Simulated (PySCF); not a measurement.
## TDDFT excited states: C4H11FSi2

C4H11FSi2.
SMILES: `[C@@H]1(F)[SiH2][SiH2][C@H]1CC`

Level of theory: TDDFT B3LYP/def2-SVPD, vertical, gas phase, core orbitals frozen in the response (PySCF). Isolated species at its GFN2-xTB geometry (one conformer only). Torsions of this conformer, `[CH3:1][CH2:2][C@@H:3]1[SiH2:4][SiH2:5][C@H:6]1[F:7]`: C1–C2–C3–Si4 -66°.

```tsv
state	E (eV)	ν̃ (cm⁻¹)	f	|μ| (D)	main configurations (H = HOMO, L = LUMO)
S1	5.87	47350	0.0062	0.53	H→L (86%), H→L+1 (10%)
S2	6.06	48910	0.012	0.74	H-1→L (92%)
S3	6.21	50110	0.0014	0.24	H-1→L+1 (52%), H→L+1 (36%)
S4	6.47	52190	0.087	1.89	H→L+2 (60%), H→L+1 (27%)
S5	6.49	52330	0.102	2.03	H→L+2 (26%), H-1→L+1 (25%), H-1→L+2 (24%)
S6	6.72	54210	0.080	1.77	H-1→L+2 (64%), H-1→L+1 (15%)
S7	6.85	55280	0.023	0.95	H-2→L (92%)
S8	6.97	56180	0.014	0.73	H→L+3 (93%)
```

Triplets (Tamm–Dancoff): T1 5.35 eV, H→L (74%), H-1→L (16%); T2 5.53 eV, H→L+1 (67%), H-1→L+1 (23%); T3 5.64 eV, H-1→L (72%), H→L (17%).

The lowest singlet lies at 5.87 eV (211 nm, ultraviolet) and is weak; its leading configuration is HOMO→LUMO (86%). The most intense listed level is S5 at 6.49 eV (191 nm, f = 0.102), 0.62 eV above S1. Löwdin shares by element: HOMO silicon 39%, carbon 24% or more, fluorine 18% (atoms not listed hold the other 20%); LUMO silicon 48%, hydrogen 19% or more (atoms not listed hold the other 33%). The oscillator strengths of these states sum to 0.326; summed over the whole spectrum of an exact calculation they would give the number of electrons, 72 (Thomas–Reiche–Kuhn). The listed states span 1.09 eV, and the widest gap between neighbours is 0.26 eV (S3 to S4). Orbital energies (eV): HOMO-3 -9.22, HOMO-2 -8.37, HOMO-1 -7.63, HOMO -7.48, LUMO -0.56, LUMO+1 -0.36, LUMO+2 -0.14. Only the lowest 8 singlets were computed, as vertical energies without vibronic structure.

On Arm Neoverse N1, one thread, on a shared host, this took 92 s of wall time and 1.0 GiB of memory at its peak.
